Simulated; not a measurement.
The gradient vanishes at this geometry of HfBr4.

```xyz
5

Hf    -0.0001     0.0000     0.0000
Br     2.5396    -0.0001     0.0000
Br     0.0001     2.5396     0.0000
Br    -2.5398    -0.0001     0.0000
Br     0.0001    -2.5395     0.0000
```
Charge 0, spin multiplicity 1.

A frequency calculation with PBE/def2-TZVP with def2 ECPs, restricted as run follows. What does it show?

First-order saddle, 68i cm⁻¹. Modes (cm⁻¹): 68i, 33, 85, 85, 107, 187, 218, 247, 247. The lowest imaginary mode moves mainly Br3, Br5, Br4, Br2. Stepping along it and relaxing lowers the energy by 49.0 kcal/mol: the bonds are kept, in a shape that is tetrahedral (that point against this one: Br–Hf 2.48 against 2.54 Å; sorted bond angles differing by up to 71°), and the point group is then Td (minimum). Spin–orbit coupling is left out, which matters for heavy atoms.
